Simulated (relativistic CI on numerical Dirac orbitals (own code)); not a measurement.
## Electric-dipole lines of Es XCV

Method of calculation: Dirac-Coulomb-Breit CI, separate exchange-only KLI orbitals for each configuration, model QED (radiative potential, 1s self-energy scaled to tabulated hydrogen-like ionisation energies), unscaled Slater integrals (own radial code, finite nucleus).

CI space (outside the closed core 1s2): 2s²2p, 2s2p², 2p³, 2s²3s, 2s²3p, 2p²3s, 2s²3d, 2p²3p, 2p²3d, 2s2p3s, 2s2p3p, 2s2p3d, 2s²4s, 2s²4p, 2s²4d, 2s²4f. Levels of other configurations are missing.

| λ vac (nm) | Lower | Upper | A (s⁻¹) | E lower (Ry) | E upper (Ry) |
| --- | --- | --- | --- | --- | --- |
| 0.05203 | 2s2p² ⁴P3/2 [4] | 2s2p3d ⁴D°3/2 [69] | 3.96e+15 | 458.32 | 2209.85 |
| 0.05205 | 2s2p² ⁴P3/2 [4] | 2s2p3d ⁴D°5/2 [66] | 2.63e+15 | 458.32 | 2209.07 |
| 0.05207 | 2s²2p ²P°1/2 [1] | 2s²3d ²D3/2 [27] | 5.69e+15 | 0.00 | 1750.05 |
| 0.05211 | 2s2p² ²D3/2 [6] | 2s2p3d ²F°5/2 [75] | 5.09e+15 | 470.26 | 2219.11 |
| 0.05212 | 2s2p² ²D5/2 [5] | 2s2p3d ²F°7/2 [68] | 5.70e+15 | 461.40 | 2209.82 |
| 0.05214 | 2s2p² ²D5/2 [5] | 2s2p3d ⁴D°5/2 [66] | 2.97e+15 | 461.40 | 2209.07 |
| 0.05215 | 2p³ ²D°5/2 [13] | 2p²3d ²F7/2 [121] | 5.58e+15 | 934.63 | 2681.97 |
| 0.05231 | 2s2p² ⁴P1/2 [2] | 2s2p3d ⁴D°1/2 [35] | 7.27e+15 | 34.48 | 1776.58 |
| 0.05232 | 2s2p² ⁴P1/2 [2] | 2s2p3d ²P°3/2 [34] | 6.67e+15 | 34.48 | 1776.17 |
| 0.05239 | 2p³ ²P°3/2 [8] | 2p²3d ²D3/2 [98] | 6.27e+15 | 505.21 | 2244.76 |
| 0.05240 | 2p³ ²P°3/2 [8] | 2p²3d ²D5/2 [97] | 7.25e+15 | 505.21 | 2244.33 |
| 0.06769 | 2s2p² ⁴P5/2 [9] | 2s2p3d ⁴D°7/2 [88] | 7.00e+15 | 893.91 | 2240.18 |
| 0.06769 | 2p³ ²P°3/2 [15] | 2p²3d ²D5/2 [132] | 3.61e+15 | 1372.85 | 2719.02 |
| 0.06770 | 2s²2p ²P°3/2 [3] | 2s²3d ²D5/2 [36] | 5.30e+15 | 434.03 | 1780.07 |
| 0.06774 | 2s2p² ⁴P5/2 [9] | 2s2p3d ²D°5/2 [86] | 2.42e+15 | 893.91 | 2239.07 |
| 0.06779 | 2s2p² ²S1/2 [10] | 2s2p3d ²P°3/2 [102] | 3.59e+15 | 906.32 | 2250.60 |
| 0.06780 | 2s2p² ⁴P3/2 [4] | 2s2p3d ⁴P°5/2 [37] | 4.72e+15 | 458.32 | 1802.38 |
| 0.06781 | 2s2p² ²P3/2 [11] | 2s2p3d ²D°5/2 [101] | 7.57e+15 | 906.40 | 2250.24 |
| 0.06782 | 2s2p² ²D5/2 [5] | 2s2p3d ²F°7/2 [39] | 5.29e+15 | 461.40 | 1805.01 |
| 0.06793 | 2p³ ²P°3/2 [15] | 2p²3d ²P3/2 [131] | 7.63e+15 | 1372.85 | 2714.30 |
| 0.06794 | 2p³ ²P°3/2 [15] | 2p²3d ²D5/2 [130] | 6.76e+15 | 1372.85 | 2714.20 |
| 0.06796 | 2p³ ⁴S°3/2 [12] | 2p²3d ²D5/2 [107] | 6.20e+15 | 933.29 | 2274.13 |
| 0.06800 | 2p³ ²D°5/2 [13] | 2p²3d ²F7/2 [108] | 8.45e+15 | 934.63 | 2274.64 |
| 0.06821 | 2p³ ²P°3/2 [8] | 2p²3d ²D5/2 [43] | 5.25e+15 | 505.21 | 1841.14 |
| 0.06822 | 2s2p² ²D3/2 [6] | 2s2p3d ²F°5/2 [40] | 4.14e+15 | 470.26 | 1806.13 |
| 0.06829 | 2p³ ²P°1/2 [14] | 2p²3d ²D3/2 [109] | 5.19e+15 | 941.58 | 2275.96 |
| 0.19133 | 2s²3d ²D3/2 [27] | 2s²4f ²F°5/2 [79] | 1.35e+15 | 1750.05 | 2226.33 |
| 0.19291 | 2s²2p ²P°3/2 [3] | 2s2p² ²P3/2 [11] | 4.20e+14 | 434.03 | 906.40 |
| 0.19378 | 2s²2p ²P°1/2 [1] | 2s2p² ²D3/2 [6] | 2.73e+14 | 0.00 | 470.26 |
| 0.20190 | 2s²3d ²D5/2 [36] | 2s²4f ²F°7/2 [80] | 9.86e+14 | 1780.07 | 2231.41 |

Terms are leading LS components. Brackets give the number of a level in order of energy, since labels repeat. The list gives strong lines, with weight on those to low levels, without lines whose two gauges differ by over a factor of 2.5. Levels whose partners in the same complex of configurations lie outside the list can be far off, and so can their lines. Rates are taken at the computed energies, electric ones in the length gauge.

At this charge energies of transitions that change n are usually good to better than 1 %, and those within a shell (Δn = 0) to a few per cent.

LS names give the leading component of a level, which can be under half, so a name can repeat, a term be missing and a line seem to break the LS rules.

The run behind this took 0.7 s of wall time on one thread (processor not recorded).
